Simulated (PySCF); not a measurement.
Md⁵⁵⁺: ionisation energy

Md⁵⁵⁺ [Kr] 4d10 → Md⁵⁶⁺ [Kr] 4d9 [4d3/2^4 4d5/2^5, M_J = 5/2], as a difference of total energies. Computed with PySCF 2.14 in an even-tempered Gaussian basis (16 s from 8.9 bohr⁻², ratio 2.8; 14 p from 12 bohr⁻², ratio 2.8; 9 d from 12 bohr⁻², ratio 2.8; 3 f from 50 bohr⁻², ratio 3), with the two-component X2C-1e Hamiltonian. Correlated levels: [Ar] 3d10 frozen; the 88 highest virtual spinors dropped. "Screened" scales the spin-orbit matrix elements by Boettger's factors to mimic the two-electron term; Breit and QED terms are absent.

| method | ionisation energy (eV) |
| --- | --- |
| GHF (spin-free) | 3552.5 |
| GMP2 (spin-free) | 3553.0 |
| GHF (screened spin-orbit) | 3513.9 |
| GMP2 (screened spin-orbit) | 3514.3 |

Breit and QED terms and the two-electron picture change are absent.

The spin-free rows lack the spin-orbit shift.

For comparison: 3513 ± 5 eV (theoretical estimate listed by NIST; NIST Atomic Spectra Database, ionization energies).
